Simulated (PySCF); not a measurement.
C4H12Ge (SMILES [CH3][Ge]([CH3])([CH3])[CH3]), singlet, at a GFN2-xTB geometry; TPSS/STO-3G (PySCF).

Starting point, a job that works:

Input for PySCF:
```python
from pyscf import gto, scf, dft

mol = gto.M(
    atom='''
C    -0.23947062   -1.06595218   -1.65989926
Ge    0.00000000    0.00000000   -0.00000000
C    -0.06719706    1.93648478   -0.44088209
C    -1.45232338   -0.43786460    1.28370447
C     1.75899106   -0.43266800    0.81707688
H    -1.19574845   -0.84621800   -2.12542525
H    -0.20636169   -2.12977053   -1.44389199
H     0.54406792   -0.84340260   -2.37823336
H     0.06161749    2.54065356    0.45234337
H    -1.02110312    2.19755474   -0.88962537
H     0.71871324    2.20037014   -1.14243348
H    -2.42529904   -0.20948328    0.85870428
H    -1.43591229   -1.49303582    1.54023754
H    -1.34257843    0.13361553    2.20067303
H     1.81961363   -1.48776767    1.06718570
H     2.57004324   -0.20139974    0.13284433
H     1.91294749    0.13888367    1.72762118
''',
    basis='sto-3g',
    verbose=4,
)

mf = dft.RKS(mol)
mf.xc = 'tpss'
mf.kernel()
mf.analyze()
```

It converges to -2210.91678 Eh.

Edit:
```diff
     atom='''
-C    -0.23947062   -1.06595218   -1.65989926
+C    -0.45253389   -2.01435768   -3.13675500
-C    -0.06719706    1.93648478   -0.44088209
-C    -1.45232338   -0.43786460    1.28370447
-C     1.75899106   -0.43266800    0.81707688
-H    -1.19574845   -0.84621800   -2.12542525
-H    -0.20636169   -2.12977053   -1.44389199
-H     0.54406792   -0.84340260   -2.37823336
-H     0.06161749    2.54065356    0.45234337
-H    -1.02110312    2.19755474   -0.88962537
-H     0.71871324    2.20037014   -1.14243348
-H    -2.42529904   -0.20948328    0.85870428
-H    -1.43591229   -1.49303582    1.54023754
-H    -1.34257843    0.13361553    2.20067303
-H     1.81961363   -1.48776767    1.06718570
-H     2.57004324   -0.20139974    0.13284433
-H     1.91294749    0.13888367    1.72762118
+C    -0.12698404    3.65942588   -0.83314640
+C    -2.74449343   -0.82744417    2.42584987
+C     3.32401136   -0.81762402    1.54405153
+H    -2.25963708   -1.59912026   -4.01647162
+H    -0.38996708   -4.02468301   -2.72856041
+H     1.02813936   -1.59379993   -4.49420971
+H     0.11644018    4.80113941    0.85480508
+H    -1.92960524    4.15277660   -1.68114830
+H     1.35817119    4.15809694   -2.15888639
+H    -4.58315096   -0.39586603    1.62271591
+H    -2.71348097   -2.82142879    2.91062712
+H    -2.53710553    0.25249676    4.15866932
+H     3.43857141   -2.81147343    2.01668870
+H     4.85667785   -0.38059035    0.25103940
+H     3.61494685    0.26245210    3.26473088
 ''',
```

Problem. Predict the outcome of the edited job.

Solution. Coordinates in bohr were typed where the program reads ångström. The run doesn't converge: `SCF not converged.`.

Edit:
```diff
 ''',
-    basis='sto-3g',
+    basis='stto-3g',
 )
```

Problem. What does the program do after this edit?

Solution. The basis name is misspelt as stto-3g. The program stops before any SCF cycle: `pyscf.lib.exceptions.BasisNotFoundError: stto-3g`.

Edit:
```diff
-H    -2.42529904   -0.20948328    0.85870428
+Hh    -2.42529904   -0.20948328    0.85870428
```

Problem. What happens when this is run?

Solution. The element symbol of atom 12 was typed as Hh. The program stops before any SCF cycle: `RuntimeError: Unsupported atom symbol HH`.

Edit:
```diff
 mf = dft.RKS(mol)
-mf.xc = 'tpss'
+mf.xc = 'tpsss'
 mf.kernel()
```

Problem. Predict the outcome of the edited job.

Solution. The functional is misspelt as tpsss. The program stops before any SCF cycle: `KeyError: "LibXCFunctional: name 'TPSSS' not found."`.
